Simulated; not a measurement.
Consider the redistribution: `CC[SiH2][AlH2]` + `CO[SiH](O)Br` → `O[SiH](Br)[O][AlH2]` + `CC[SiH2]C`.

Computed with an electronic-structure code on PBE0-D4/def2-TZVP structures; ΔE is electronic, products minus reactants. CCSD(T)/CBS is the MP2 limit (def2-TZVPP, def2-QZVPP) plus CCSD(T) − MP2 in def2-TZVPP, frozen cores. Functionals use def2-TZVPP. For Br outer-core shells are correlated without core-valence functions, which leaves a few kJ/mol of doubt a bond. Scalar relativity is left out up to krypton. One conformer a species, not always the lowest.

```tsv
level	ΔE (kJ/mol)
r2SCAN-D4	-261.7
PBE0-D4	-246.1
SCS-MP2/def2-TZVPP	-274.3
MP2/def2-QZVPP	-281.9
```

(1) What does CCSD(T)/CBS give? (Best estimate.)

Largest T1 diagnostic among the species: 0.011.

## Answers

(1) The calculation gave: -266.1 kJ/mol. The listed levels differ from it by 4.4, 20.0, -8.2, -15.8 kJ/mol.

From PBE to PBE0 (25 % exact exchange), in def2-TZVPP and without D4, ΔE moves by −8.8 kJ/mol.

CCSD(T)/CBS has its own doubt, a few kJ/mol and more with outer-core shells, so smaller differences from it don't rank the levels.

Wall times of runs on species here (9 to 14 atoms): PBE0-D4/def2-TZVPP single point (4 runs), 1.9 to 5.5 s each on 2 to 4 threads; PBE0-D4/def2-TZVP vibrational analysis, 1.9 min on 4 threads. They ran on various AMD EPYC, Arm Neoverse and Intel Xeon processors. The hosts were shared with other jobs. The program was a development build.
